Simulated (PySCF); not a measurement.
C₃H₂N, charge -1, singlet, at a GFN2-xTB geometry; DF-MP2/cc-pVDZ in PySCF.

A correct input:

PySCF was given this input:
```python
from pyscf import gto, scf, mp

mol = gto.M(
    atom='''
C    -0.12059477   -1.69585943    0.00866156
C     0.47895936   -0.51486817    0.00668191
C    -0.03651961    0.73711114   -0.00446379
H    -1.21576023   -1.89347303    0.00117367
H     0.46167312   -2.62351069    0.01849443
N    -0.16814039    1.90838321   -0.01213517
''',
    basis='cc-pvdz',
    charge=-1,
    verbose=4,
)

mf = scf.RHF(mol)
mf = mf.density_fit(auxbasis='def2-universal-jkfit')
mf.kernel()

pt = mp.MP2(mf, frozen=4)
pt.kernel()
print('E(MP2) = %.10f' % pt.e_tot)
```

It converges to -169.68878 Eh.

Edit:
```diff
 pt.kernel()
-print('E(MP2) = %.10f' % pt.e_tot)
+print('E(MP2) = %.10f' % pt.e_corr)
```

Question: Predict the outcome of the edited job.

Answer: pt.e_corr was printed as the total energy. The run ends without an error and prints the correlation energy, -0.54493 Eh, under the name of the total, which is -169.68878 Eh.

Edit:
```diff
-pt = mp.MP2(mf, frozen=4)
+pt = mf.MP2(frozen=4)
 pt.kernel()
```

Question: What happens when this is run?

Answer: frozen was passed through mf.MP2(...) on a density-fitted mean field. The run ends without an error, but with the wrong result: -169.69823 Eh against -169.68878 Eh for the correct input (-5.93 kcal/mol). Signs: MP2 correlation energy -0.5544 Eh in place of -0.5449 Eh.

Edit:
```diff
-pt = mp.MP2(mf, frozen=4)
+pt = mp.MP2(mf)
 pt.kernel()
+pt.frozen = 4
 print('E(MP2) = %.10f' % pt.e_tot)
```

Question: What does the program do after this edit?

Answer: frozen was set behind kernel(). The run ends without an error, but with the wrong result: -169.69823 Eh against -169.68878 Eh for the correct input (-5.93 kcal/mol). Signs: MP2 correlation energy -0.5544 Eh in place of -0.5449 Eh.

Edit:
```diff
-pt = mp.MP2(mf, frozen=4)
-pt.kernel()
+pt = mp.MP2(mf)
+pt.kernel(4)
 print('E(MP2) = %.10f' % pt.e_tot)
```

Question: What does the program do after this edit?

Answer: The core count was passed to kernel() in place of the constructor. The run ends without an error, but with the wrong result: -169.69823 Eh against -169.68878 Eh for the correct input (-5.93 kcal/mol). Signs: MP2 correlation energy -0.5544 Eh in place of -0.5449 Eh.
